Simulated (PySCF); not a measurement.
Isomers of C2H8O2Si, mass 92.029 u with the commonest isotopes. Theory: PySCF 2.14.0, PBE0-D3(BJ)/def2-SVP geometry optimisation, gas phase. One conformer each, none proved a minimum here; rigid rotors.

Question: Order these by rotational constant C, smallest first.
A. `[CH3:1][O:2][CH2:3][O:4][SiH3:5]` with C1–O2–C3–O4 -71°, O2–C3–O4–Si5 -52°
B. `[CH3:1][Si:2]([CH3:3])([OH:4])[OH:5]` with C1–Si2–O4–H -13°, C1–Si2–O5–H -83°
C. `[CH3:1][O:2][SiH2:3][O:4][CH3:5]` with C1–O2–Si3–O4 66°, O2–Si3–O4–C5 69°

Answer: C (2096 MHz), A (2139 MHz), B (3262 MHz).

Question: Order these by rotational constant A, smallest first.
A. `[CH3:1][O:2][SiH2:3][O:4][CH3:5]` with C1–O2–Si3–O4 66°, O2–Si3–O4–C5 69°
B. `[CH3:1][Si:2]([CH3:3])([OH:4])[OH:5]` with C1–Si2–O4–H -13°, C1–Si2–O5–H -83°
C. `[CH3:1][O:2][CH2:3][O:4][SiH3:5]` with C1–O2–C3–O4 -71°, O2–C3–O4–Si5 -52°

Answer: B (3638 MHz), A (7012 MHz), C (7820 MHz).

Question: Order these by dipole moment, largest first.
A. `[CH3:1][O:2][SiH2:3][O:4][CH3:5]` with C1–O2–Si3–O4 66°, O2–Si3–O4–C5 69°
B. `[CH3:1][O:2][CH2:3][O:4][SiH3:5]` with C1–O2–C3–O4 -71°, O2–C3–O4–Si5 -52°
C. `[CH3:1][Si:2]([CH3:3])([OH:4])[OH:5]` with C1–Si2–O4–H -13°, C1–Si2–O5–H -83°

Answer: C (2.16 D), A (0.97 D), B (0.82 D).

```tsv
SMILES	point group	Ia (u·Å²)	Ib (u·Å²)	Ic (u·Å²)	κ	μa (D)	μb (D)	μc (D)
CO[SiH2]OC	near C2	72.08	204.78	241.17	-0.85	0.05	0.97	0.01
COCO[SiH3]	C1	64.63	211.11	236.31	-0.91	0.74	0.13	0.33
C[Si](C)(O)O	–	138.92	146.51	154.92	0.00	2.00	0.56	0.59
```

Timing: 3 timed runs behind this (PBE0-D3(BJ)/def2-SVP geometry optimisation; inputs of 13 atoms) took 73 s to 2.7 min of wall time each, on one thread of Arm Neoverse V1 or Intel Xeon Platinum 8259CL. The hosts were shared with other jobs, which can slow a run.
